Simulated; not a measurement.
Compare A (`C[SiH2][Al]([CH3])[Cl]`) with its isomer B (`[SiH3][AlH][CH2]CCl`).

Isolated molecules relaxed with PBE0-D4/def2-TZVP; ΔE leaves out vibrations. CBS: MP2 limit from def2 TZ/QZ plus the TZ coupled-cluster correction, frozen cores. Functionals use def2-TZVPP. B3LYP here is the variant with VWN-RPA as its local correlation; programs differ in this. One conformer a species, not always the lowest.

A:

Z-matrix (Å, degrees):
```
C
Si 1 1.884
H 1 1.092 2 110.8
H 1 1.092 2 111.0 3 -120.0
H 1 1.092 2 111.0 3 120.0
Al 2 2.452 1 113.7 3 179.9
H 2 1.494 1 109.3 3 57.9
H 2 1.494 1 109.4 3 -58.0
Cl 6 2.114 2 115.9 1 179.1
C 6 1.945 2 126.4 1 -0.8
H 10 1.095 6 110.5 2 61.0
H 10 1.095 6 110.7 2 -56.7
H 10 1.092 6 112.5 2 -178.0
```

B:

```xyz
13

Si    2.011   -1.216    0.401
Al    0.066   -0.101    1.412
C    -1.276    0.754    0.250
C    -1.009    0.650   -1.225
Cl   -2.274    1.456   -2.226
H     1.566   -2.307   -0.517
H     2.789   -0.252   -0.433
H     2.950   -1.815    1.390
H    -0.163   -0.034    2.984
H    -2.252    0.315    0.494
H    -1.350    1.806    0.552
H    -0.986   -0.383   -1.571
H    -0.071    1.126   -1.512
```

Question: Which isomer does CCSD(T)/CBS put lower? Give the gap. (Estimate.)

Answer: the program gave: A, by 66.9 kcal/mol.

Question: Give E(B) − E(A) in kcal/mol with B2PLYP, r2SCAN-D4, HF/def2-TZVPP, CCSD(T)/def2-TZVPP, ωB97M-V, B3LYP, B3LYP-D4. (An estimate is asked.)

Answer: Computed: B2PLYP 67.2, r2SCAN-D4 67.9, HF/def2-TZVPP 67.6, CCSD(T)/def2-TZVPP 66.2, ωB97M-V 67.0, B3LYP 66.5, B3LYP-D4 66.0. None reverses the order clearly.

Largest T1 diagnostic: 0.011.

From PBE to PBE0 (25 % exact exchange), in def2-TZVPP and without D4, E(B) − E(A) moves by +1.5 kcal/mol.

Wall-clock times of runs on species here (13 atoms): PBE0-D4/def2-TZVPP single point (2 runs), 2.2 to 4.9 s each; r2SCAN-D4/def2-TZVPP single point (2 runs), 2.9 to 6.5 s each; B3LYP-D4/def2-TZVPP single point (2 runs), 3.7 to 8 s each; wB97M-V/def2-TZVPP single point (2 runs), 8 to 18 s each; PBE0-D4/def2-TZVP relaxation (2 runs), 17 to 36 s each; CCSD(T)/def2-TZVPP single point (2 runs), 1.8 to 4.8 min each. They ran on 4 threads of AMD EPYC 9R45 or Arm Neoverse V1. The hosts were shared, so the times are rough. The program was a development build.
